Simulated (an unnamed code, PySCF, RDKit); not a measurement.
Noncovalent pair: PH3 (SMILES P) (first 4 atoms) with HI (SMILES I); geometry from B3LYP-D3(BJ)/def2-TZVP.
(charge 0, multiplicity 1):
```xyz
6

P     -0.496    -0.553     0.414
H     -1.848    -0.670     0.010
H     -0.162     0.400    -0.579
H     -0.054    -1.666    -0.342
I      0.551    -0.028     4.459
H      0.150    -0.232     2.892
```

```csv
level,interaction energy (kJ/mol),cost
UFF,8.8,-
BLYP-D3(BJ)/def2-TZVPPD,-12.4,×1
BLYP-D4/def2-TZVPPD,-11.0,×1
revPBE-D3(BJ)/def2-TZVPPD,-12.8,×1
r2SCAN/def2-TZVPPD,-9.6,×2
B97M-V/def2-TZVPPD,-7.9,×4
B3LYP/3-21G (no counterpoise),-13.7,-
B3LYP/def2-TZVPPD,-5.3,×2
B3LYP-D4/def2-TZVPPD,-10.8,×2
PBE0/def2-TZVPPD,-9.6,×2
BHLYP-D3(BJ)/def2-TZVPPD,-10.1,×2
MP2/def2-SVPD,-7.6,-
CCSD(T)/def2-SVPD,-4.7,×2
"MP2/CBS(def2-TZVPPD, def2-QZVPPD) + ΔCCSD(T)/def2-TZVPPD",-8.1,×20
```

The rows run from -13.7 (B3LYP/3-21G (no counterpoise)) to 8.8 kJ/mol (UFF). The dispersion term adds -5.5 in B3LYP-D4. The 4 functionals in def2-TZVPPD without D3 or D4 span 4.3, from PBE0 to B3LYP.

Interaction energies are E(AB) − E(A) − E(B) at the monomers' geometry in the complex; basis-set methods are counterpoise corrected. Rows marked so take none. RDKit's UFF carries no charges.

Correlated levels freeze the cores. Filled d and f shells under p-block atoms count as core. CBS: X⁻³ extrapolation of the correlation energy, Hartree–Fock from the larger set. Rows in 3-21G carry no dispersion term and start afresh at each structure; the Pople sets are all-electron and without relativity.

Programs: unnamed code; PySCF for 3-21G rows, the dispersion terms; RDKit for the force fields.  In def2 rows elements past Kr take small-core potentials, without spin–orbit coupling.

Costs are rough ratios of core time to PBE/def2-TZVPPD (about 2.9 s over the structures, on one shared machine); a dash marks a level with no comparable run of its own.
